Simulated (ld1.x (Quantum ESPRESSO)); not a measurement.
**Building the TM potential for astatine (PBEsol, scalar-relativistic).**

- Element: astatine (At)
- Generator: ld1.x (Quantum ESPRESSO) 7.5
- Type: norm-conserving Troullier–Martins (Kleinman–Bylander form)
- Functional: PBEsol
- Relativity: scalar-relativistic
- Frozen core: [Xe] 4f14 5d10
- Valence charge: 7
- Reference configuration: 6s1.75 6p5.25
- Partial waves: 6s (bound): rc 1.45 bohr; 6p (bound): rc 1.75 bohr; 6d channel at 0.45 Ry: rc 1.70 bohr
- Local potential: the d channel
- Core correction: Bessel-smoothed model core inside 1.00 bohr

All-electron outer shells of the reference configuration (PBEsol, scalar-relativistic, ld1.x):

| shell | level (eV) | outermost node (bohr) | outermost maximum (bohr) |
| --- | --- | --- | --- |
| 5p | -117.20 | 0.46 | 0.81 |
| 5d | -39.99 | 0.49 | 0.97 |
| 6s | -19.68 | 0.93 | 1.70 |
| 6p | -6.85 | 1.07 | 2.16 |

Estimate the cutoffs (Ry, on a coarse ladder) from which the occupation-weighted sum of valence levels, in a spherical-Bessel basis at the reference potential, stays within 10 and 1 mRy of its value at 400 Ry.

70 Ry and 140 Ry.

What does a ghost test show?

Ghost states, extra bound levels that the all-electron valence spectrum of the same l lacks: s at -1076.1 eV, p at -524.4 eV. A true bound ghost makes a file unfit for plane-wave use.

Which valence shell sets the plane-wave cutoff?

6s: its level needs 110 Ry to come within 1 mRy, against 60 Ry for 6p.

Tests: 6s2 6p5; 6s2 6p4; 6s2 6p3; 6s1 6p6; 6s2 6p1; 6s2 6p5.3; 6s2 6p2. Which has the largest error in its energy relative to the reference configuration, and how large is it?

6s2 6p1, with -313 meV (all-electron minus pseudo) on +90.96 eV.

The calculation behind this took 1.3 s on one thread (processor not recorded).
